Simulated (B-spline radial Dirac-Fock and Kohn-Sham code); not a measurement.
Total conversion coefficients of Rg against transition energy

Method: a Dirac-Hartree-Slater potential of the neutral atom with a Latter tail (no hole, which puts coefficients of high multipoles low close above an edge), finite nucleus with surface currents. Computed with a radial finite-basis atomic code. Subshells within 1 keV of threshold and pair formation are left out.

```
energy (keV)       E1        E4        E5        M3        M4        M5
        11.5     14.0  1.67e+11  4.10e+13  3.81e+09  1.82e+12  5.48e+14
        16.1     5.78  9.74e+09  1.62e+12  3.84e+08  1.03e+11  1.82e+13
        16.8     5.17  6.83e+09  1.08e+12  2.88e+08  7.19e+10  1.19e+13
        18.4     4.08  3.20e+09  4.55e+11  1.55e+08  3.34e+10  4.83e+12
        18.6     3.97  2.93e+09  4.11e+11  1.44e+08  3.05e+10  4.34e+12
          20     3.29  1.61e+09  2.07e+11  8.85e+07  1.66e+10  2.12e+12
        23.1     2.26  4.94e+08  5.36e+10  3.36e+07  4.99e+09  5.17e+11
        39.2     2.08  8.77e+06  4.24e+08  2.67e+06  1.24e+08  4.28e+09
          50     1.15  1.62e+06  5.13e+07    560000  1.94e+07  5.17e+08
        62.1    0.674    383000  8.53e+06    143000  3.84e+06  8.28e+07
        84.3    0.318     54000    792000     22200    417000  6.75e+06
         100    0.209     18700    225000      8100    125000  1.73e+06
         111    0.162      9840    107000      4430     60900    763000
         142   0.0898      2240     19400      1110     11600    116000
         200    0.134       309      2040       199      1320      9540
         220    0.111       181      1110       130       747      4900
         235   0.0974       126       738      97.5       510      3120
         291   0.0645      39.8       201      40.4       158       763
         318   0.0546      25.1       119      28.6       100       438
         500   0.0244      2.91      10.1      5.56      12.8      34.7
         516   0.0231      2.54      8.59      5.00      11.2      29.6
        1000  0.00790     0.232     0.504     0.638      1.04      1.76
        1300  0.00524     0.111     0.211     0.306     0.461     0.709
        1600  0.00378    0.0656     0.115     0.175     0.253     0.367
        1770  0.00323    0.0515    0.0872     0.135     0.191     0.270
        1780  0.00320    0.0508    0.0859     0.133     0.188     0.266
        2000  0.00266    0.0389    0.0635    0.0983     0.137     0.190
```

Task: How fast do they fall between 1770 and 2000 keV?

Result: As powers of the energy: E1 E^-1.58, E4 E^-2.31, E5 E^-2.59, M3 E^-2.57, M4 E^-2.71, M5 E^-2.91. Within one type (E or M) the higher multipoles fall faster.
